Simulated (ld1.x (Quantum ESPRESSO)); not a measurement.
PBEsol ultrasoft dataset for Gd (Z = 64), scalar-relativistic all-electron reference.

ld1.x (Quantum ESPRESSO) 7.5 input, shortened:

```
&input
   title='Gd', zed=64., rel=1, dft='PBESOL', iswitch=3,
   config='[Xe] 4f7 5d1 6s0 6p0'
 /
 &inputp
   pseudotype=3, tm=.true., lloc=-1, rcloc=2.75,
   nlcc=.true., rcore=1.00,
   which_augfun='PSQ', rmatch_augfun=1.00
 /
8
5S  1  0   2.00   0.00  1.70  2.00  0.0
6S  2  0   0.00   0.00  1.70  2.00  0.0
5P  2  1   6.00   0.00  2.10  2.55  0.0
6P  3  1   0.00   0.00  2.10  2.55  0.0
5D  3  2   1.00   0.00  2.15  2.80  0.0
5D  3  2   0.00  -0.15  2.15  2.80  0.0
4F  4  3   7.00   0.00  1.10  1.40  0.0
4F  4  3   0.00  -1.10  1.10  1.40  0.0
 &test
   configts(1)='4f7 5s2 5p6 5d1 6s0 6p0'
 /
```

All-electron outer shells of the reference configuration (PBEsol, scalar-relativistic, ld1.x):

```json
{"shell": "4p", "level (eV)": "-289.86", "outermost node (bohr)": "0.29", "outermost maximum (bohr)": "0.54"}
{"shell": "4d", "level (eV)": "-161.37", "outermost node (bohr)": "0.27", "outermost maximum (bohr)": "0.56"}
{"shell": "5s", "level (eV)": "-63.55", "outermost node (bohr)": "0.65", "outermost maximum (bohr)": "1.20"}
{"shell": "5p", "level (eV)": "-41.00", "outermost node (bohr)": "0.70", "outermost maximum (bohr)": "1.35"}
{"shell": "4f", "level (eV)": "-22.50", "outermost node (bohr)": "–", "outermost maximum (bohr)": "0.56"}
{"shell": "5d", "level (eV)": "-15.14", "outermost node (bohr)": "0.79", "outermost maximum (bohr)": "1.88"}
{"shell": "6s", "level (eV)": "-14.87", "outermost node (bohr)": "1.58", "outermost maximum (bohr)": "3.05"}
{"shell": "6p", "level (eV)": "-10.54", "outermost node (bohr)": "1.87", "outermost maximum (bohr)": "3.78"}
```

(1) Estimate the cutoffs (Ry, on a coarse ladder) from which the occupation-weighted sum of valence levels, in a spherical-Bessel basis at the reference potential, stays within 10 and 1 mRy of its value at 400 Ry.

(2) What does a ghost test show?

(3) Is the overlap operator S = 1 + Σ q|β⟩⟨β| positive definite (Bessel basis up to 400 Ry)?

(4) Which valence shell sets the plane-wave cutoff?

Results:

(1) 80 Ry and 140 Ry.

(2) No extra level below or beside the all-electron valence levels (s, p, d, f tested).

(3) Yes: its lowest eigenvalue is 0.12 (p channel).

(4) 4f: its level needs 100 Ry to come within 1 mRy, against 15 Ry for 5s.

Its largest configuration-test error is +5.5 meV (4f7 5s2 5p6 5d1 6s2 6p0). 1 of 7 tests not solved or not reliable. Not counted: 4f8 5s2 5p6 5d0 6s2 6p0 (solver errors, printed error -2808 eV).

The calculation behind this took 3.1 s (wall time) on one thread (processor not recorded).
